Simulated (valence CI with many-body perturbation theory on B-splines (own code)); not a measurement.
Results of a calculation; reference values are marked as such.
**Level structure of Cm⁴⁵⁺**

Level of theory: relativistic CI+MBPT: five valence electrons over a frozen Dirac-Fock core [Kr] 4d10, a basis of 7 s, 7 p, 7 d, 7 f, 4 g, 2 h functions for each j, with the one-electron correlation potential Σ1, the two-electron term Σ2, the three-electron term Σ3, Breit, model QED; selected CI, second order for the rest, scaled by the run's own slope (own B-spline code, finite nucleus).

No measured spectrum was set against this ion. As an estimate, large intervals hold to a few tenths of a per cent, small ones and those within an open d or f shell to about a per cent. Among the levels kept, up to 930 cm⁻¹ of a level comes from second order outside the variational space, and about a tenth of that is noise between levels of different J, which matters for small intervals. Only levels of the ground parity were solved; by the run's estimate the other parity begins above the list, which can be wrong where configurations are misplaced.

Levels 136 to 180 of 194, with energies above the lowest level, (4f5/2^5) J=5/2. "Leading %" is the weight of the configuration and term that name the level; weights of strongly mixed levels are sums over their largest components and can fall short. In the jj column 3d3/2^4 stands for four electrons in 3d with j = 3/2.

```csv
No.,Configuration,Term,J,E (eV),Leading %,g,Leading jj
136,4f5,2N°,21/2,73.691,53,1.046,4f5/2 4f7/2^4 (97 %)
137,4f5,2H°,9/2,74.032,34,1.062,4f5/2 4f7/2^4 (74 %)
138,4f5,2P°,1/2,74.105,45,0.508,4f5/2^2 4f7/2^3 (59 %)
139,4f5,2F°,7/2,74.144,39,1.047,4f5/2^2 4f7/2^3 (52 %)
140,4f5,2I°,13/2,74.323,44,1.020,4f5/2^2 4f7/2^3 (91 %)
141,4f5,2L°,15/2,74.625,43,1.055,4f5/2^2 4f7/2^3 (80 %)
142,4f5,2H°,11/2,74.696,24,1.104,4f5/2 4f7/2^4 (66 %)
143,4f5,4F°,3/2,75.273,42,0.970,4f5/2^2 4f7/2^3 (84 %)
144,4f5,2G°,7/2,75.361,46,0.983,4f5/2^2 4f7/2^3 (92 %)
145,4f5,2H°,9/2,75.835,36,1.053,4f5/2^2 4f7/2^3 (74 %)
146,4f5,2I°,13/2,75.923,48,1.050,4f5/2 4f7/2^4 (63 %)
147,4f5,2F°,7/2,76.143,38,1.080,4f5/2 4f7/2^4 (57 %)
148,4f5,4G°,11/2,76.520,39,1.059,4f5/2^2 4f7/2^3 (79 %)
149,4f5,4G°,5/2,76.572,31,1.061,4f5/2^2 4f7/2^3 (72 %)
150,4f5,2K°,15/2,77.267,47,1.059,4f5/2 4f7/2^4 (67 %)
151,4f5,2I°,13/2,78.281,50,1.056,4f5/2 4f7/2^4 (56 %)
152,4f5,4F°,5/2,78.286,41,1.090,4f5/2 4f7/2^4 (55 %)
153,4f5,4G°,11/2,78.421,36,1.085,4f5/2 4f7/2^4 (55 %)
154,4f5,2D°,3/2,78.491,31,1.038,4f5/2 4f7/2^4 (78 %)
155,4f5,2H°,9/2,78.502,45,1.002,4f5/2^2 4f7/2^3 (51 %)
156,4f5,2H°,9/2,78.989,36,1.015,4f5/2 4f7/2^4 (85 %)
157,4f5,2F°,5/2,79.973,51,0.974,4f5/2 4f7/2^4 (84 %)
158,4f5,2G°,7/2,80.463,42,1.024,4f5/2 4f7/2^4 (60 %)
159,4f5,2D°,3/2,80.732,28,1.318,4f5/2 4f7/2^4 (84 %)
160,4f5,4G°,7/2,81.969,38,1.048,4f5/2^2 4f7/2^3 (83 %)
161,4f5,2F°,5/2,82.746,42,1.006,4f5/2 4f7/2^4 (45 %)
162,4f5,2P°,1/2,82.974,61,0.495,4f5/2^2 4f7/2^3 (59 %)
163,4f5,2H°,11/2,83.075,49,1.051,4f5/2 4f7/2^4 (89 %)
164,4f5,2K°,15/2,83.355,66,1.035,4f5/2^2 4f7/2^3 (70 %)
165,4f5,2F°,5/2,83.687,40,1.037,4f5/2 4f7/2^4 (60 %)
166,4f5,2P°,3/2,84.339,36,1.129,4f5/2^2 4f7/2^3 (46 %)
167,4f5,4I°,13/2,84.512,36,1.059,4f5/2 4f7/2^4 (80 %)
168,4f5,2G°,9/2,84.787,41,1.022,4f5/2^2 4f7/2^3 (49 %)
169,4f5,2G°,7/2,85.747,28,1.123,4f5/2 4f7/2^4 (81 %)
170,4f5,2H°,11/2,86.273,56,1.065,4f5/2 4f7/2^4 (64 %)
171,4f5,2G°,9/2,86.952,40,1.041,4f5/2^2 4f7/2^3 (72 %)
172,4f5,2H°,11/2,88.462,49,1.064,4f5/2 4f7/2^4 (47 %)
173,4f5,4D°,7/2,88.683,23,1.118,4f5/2 4f7/2^4 (72 %)
174,4f5,2L°,17/2,88.786,60,1.042,4f5/2 4f7/2^4 (93 %)
175,4f5,2I°,13/2,89.558,53,1.053,4f5/2 4f7/2^4 (93 %)
176,4f5,2K°,15/2,89.594,55,1.067,4f7/2^5 (47 %)
177,4f5,4G°,9/2,89.898,29,1.148,4f5/2 4f7/2^4 (84 %)
178,4f5,2P°,3/2,90.551,50,1.112,4f5/2^2 4f7/2^3 (64 %)
179,4f5,2K°,15/2,92.420,38,1.095,4f5/2 4f7/2^4 (53 %)
180,4f5,4F°,3/2,92.506,28,1.000,4f5/2 4f7/2^4 (74 %)
```

Where two levels of one J and parity lie close, their mixing, g and order are uncertain.

Run time: the calculation behind this took 4.5 min (wall time) on one thread of Intel Xeon at 2.3 GHz. The host was shared with other jobs.
